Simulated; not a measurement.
Q: Species: neutral hassium. Configuration: [Rn] 5f14 6d6 7s2 (the NIST ground configuration). All-electron calculation, scalar-relativistic Kohn-Sham, PBE, spin-polarised, spherical densities, point nucleus; open shells are filled with parallel spins first (spin-orbit coupling, left out, can overturn this in heavy ions); hard spherical wall at 4 bohr. Program: a radial shooting solver on a logarithmic mesh with Libxc functionals. Some entries of the table are withheld. Estimate them.

orbital,occ.,eigenvalue (hartree),<r> (bohr)
1s down,1,-6436.776,0.01044
1s up,1,-6436.776,0.01044
2s up,1,-1287.030,0.04387
2s down,1,-1287.026,0.04386
2p up,3,-985.4104,0.04359
2p down,3,-985.4068,0.04359
3s up,1,-340.8071,0.1142
3s down,1,-340.8058,0.1142
3p up,3,-260.0344,0.1232
3p down,3,-260.0331,0.1232
3d up,5,-208.3570,0.1133
3d down,5,-208.3544,0.1133
4s up,1,-94.90064,0.2441
4s down,1,-94.89753,0.2441
4p up,3,-68.78838,0.2720
4p down,3,-68.78565,0.2720
4d up,5,-49.10221,0.2808
4d down,5,-49.09891,0.2808
4f up,7,-30.26358,0.2679
4f down,7,-30.26044,0.2679
5s up,1,-23.31468,0.4860
5s down,1,-23.30701,0.4860
5p up,3,-14.75400,0.5602
5p down,3,-14.74748,0.5603
5d up,5,-7.73016,0.6371
5d down,5,-7.72397,0.6369
6s up,1,-3.61492,1.026
6s down,1,-3.58263,1.021
6p up,3,-1.49789,1.310
6p down,3,-1.43366,1.300
5f up,7,-1.29819,0.8063
5f down,7,-1.28266,0.8015
7s up,1,-0.03587,(1)
6d up,5,0.02118,1.875
7s down,1,0.04201,(2)
6d down,1,0.10718,1.879
7p up,0,0.48731,2.482
7p down,0,0.54896,2.498
6f up,0,0.98322,2.486
6f down,0,1.05457,2.507
7d up,0,1.27082,2.419
7d down,0,1.32522,2.417

A: 
(1) 7s up <r> (bohr): 2.272
(2) 7s down <r> (bohr): 2.287

The calculation behind this took 0.5 s of wall time on one thread (processor not recorded).
